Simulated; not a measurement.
Results of a calculation; reference values are marked as such.
Nd, configuration [Xe] 4f4 6s2. Code: a radial shooting solver on a logarithmic mesh with Libxc functionals. Model: scalar-relativistic Kohn-Sham, PW91, spin-unpolarised, spherical densities, finite nucleus; Fermi nuclear charge, rms radius 4.9123 fm.

Unscreened Slater integrals over Kohn-Sham orbitals (hartree). Empty in this configuration: 5d.

| integral | value |
|---|---|
| F0(4f,4f) | 0.85477 |
| F2(4f,4f) | 0.38586 |
| F4(4f,4f) | 0.23846 |
| F6(4f,4f) | 0.17057 |
| F0(4f,6s) | 0.26413 |
| G3(4f,6s) | 0.012010 |
| F0(4f,5p) | 0.60238 |
| F2(4f,5p) | 0.22383 |
| G2(4f,5p) | 0.13677 |
| G4(4f,5p) | 0.10107 |
| F0(4f,5s) | 0.67583 |
| G3(4f,5s) | 0.14941 |
| F0(4f,5d) | 0.36904 |
| F2(4f,5d) | 0.090178 |
| F4(4f,5d) | 0.045165 |
| G1(4f,5d) | 0.057873 |
| G3(4f,5d) | 0.040359 |
| G5(4f,5d) | 0.029296 |
| F0(6s,6s) | 0.20395 |
| F0(6s,5p) | 0.25611 |
| G1(6s,5p) | 0.017630 |
| F0(6s,5s) | 0.25964 |
| G0(6s,5s) | 0.0092621 |
| F0(6s,5d) | 0.22728 |
| G2(6s,5d) | 0.080967 |
| F0(5p,5p) | 0.52137 |
| F2(5p,5p) | 0.27997 |
| F0(5p,5s) | 0.55998 |
| G1(5p,5s) | 0.37285 |
| F0(5p,5d) | 0.34989 |
| F2(5p,5d) | 0.14696 |
| G1(5p,5d) | 0.16018 |
| G3(5p,5d) | 0.097308 |
| F0(5s,5s) | 0.61092 |
| F0(5s,5d) | 0.36051 |
| G2(5s,5d) | 0.093622 |
| F0(5d,5d) | 0.27750 |
| F2(5d,5d) | 0.13373 |
| F4(5d,5d) | 0.085058 |

Derived for the open shells (J is the average intra-shell exchange parameter used in DFT+U). 4f: F4/F2 = 0.618, F6/F2 = 0.442, J = (286 F2 + 195 F4 + 250 F6)/6435 = 0.03100 hartree.

The calculation behind this took 0.22 s of wall time on one thread (processor not recorded).
